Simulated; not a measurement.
All-electron atom: O III in [He] 2s2 2p2. All-electron calculation, scalar-relativistic Kohn-Sham, B86b exchange with PBE correlation, spin-unpolarised, spherical densities, finite nucleus; Fermi nuclear charge, rms radius 2.6991 fm. Program: a radial shooting solver on a logarithmic mesh with Libxc functionals.

Normalised radial functions P(r) = r R(r), r in bohr:

```
   r/bohr * 2s (the largest magnitude, 1.03, reaches the edge; | marks zero)
  0.01733                             |   *
  0.02117                             |    *
  0.02586                             |     *
  0.03158                             |      *
  0.03889                             |       *
   0.0475                             |        *
  0.05801                             |         *
  0.07142                             |          *
  0.08724                             |           *
   0.1066                             |           *
   0.1312                             |           *
   0.1602                             |         *
   0.1957                             |      *
    0.239                             |  *
   0.2943                           * |
   0.3595                     *       |
   0.4391              *              |
   0.5406        *                    |
   0.6603    *                        |
   0.8064  *                          |
   0.9929   *                         |
    1.213       *                     |
    1.481            *                |
    1.809                  *          |
    2.228                       *     |
    2.721                          *  |
    3.323                            *|
```

2s: eigenvalue -58.408 eV, 1 radial node at r = 0.274 bohr, <r> = 1.03 bohr, 90 % of the charge inside 1.61 bohr.

Timing: the calculation behind this took 0.04 s of wall time on one thread (processor not recorded).
